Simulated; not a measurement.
Computed with an electronic-structure code on PBE0-D4/def2-TZVP structures; ΔE is electronic, products minus reactants. CCSD(T)/CBS is the MP2 limit (def2-TZVPP, def2-QZVPP) plus CCSD(T) − MP2 in def2-TZVPP, frozen cores. This one scheme is used for every species. DFT in def2-TZVPP. One conformer a species, not always the lowest.

Reaction (ligand exchange at a B–O bond): `CCOBS` + H–F → `FBS` + `CCO`

(1) Is it downhill or uphill in electronic energy at CCSD(T)/CBS, and by how much? (Best estimate.)

(2) What do these levels give: r2SCAN-D4, PBE0-D4, ωB97M-V, r2SCAN, PBE0, HF/def2-TZVPP, MP2/def2-TZVPP, CCSD/def2-TZVPP, CCSD(T)/def2-TZVPP, MP2/def2-QZVPP, SCS-MP2/def2-QZVPP, HF/CBS(def2)? (An estimate is asked.)

Largest T1 diagnostic among the species: 0.014.

Results:

(1) Computed: Uphill: ΔE = +4.5 kJ/mol.

(2) The program gave: r2SCAN-D4 -4.1, PBE0-D4 0.2, ωB97M-V -2.5, r2SCAN -5.8, PBE0 -4.1, HF/def2-TZVPP -12.7, MP2/def2-TZVPP 5.9, CCSD/def2-TZVPP -0.4, CCSD(T)/def2-TZVPP 1.8, MP2/def2-QZVPP 7.6, SCS-MP2/def2-QZVPP 3.0, HF/CBS(def2) -12.2 kJ/mol.

The D4 term adds +7.3 kJ/mol with B3LYP and +4.3 kJ/mol with PBE0; it sums over pairs of atoms, weighted by their polarisabilities, and B3LYP, whose exchange is more repulsive, gets the larger term. In def2-TZVPP, CCSD(T) changes the Hartree–Fock value by +14.5 kJ/mol (the triples alone add +2.2 kJ/mol) and MP2 changes it by +18.5 kJ/mol.

B3LYP here is the variant with VWN-RPA as its local correlation; programs differ in this.

Wall times of runs on species here (2 to 12 atoms): PBE0-D4/def2-TZVPP single point (4 runs), 0.15 to 3.1 s each on 2 to 4 threads; CCSD(T)/def2-QZVPP single point (2 runs), 0.75 s to 3.1 min each on 2 threads. The processor was Arm Neoverse V1 (where recorded). Some hosts were shared, so the times are rough. The program was a development build.
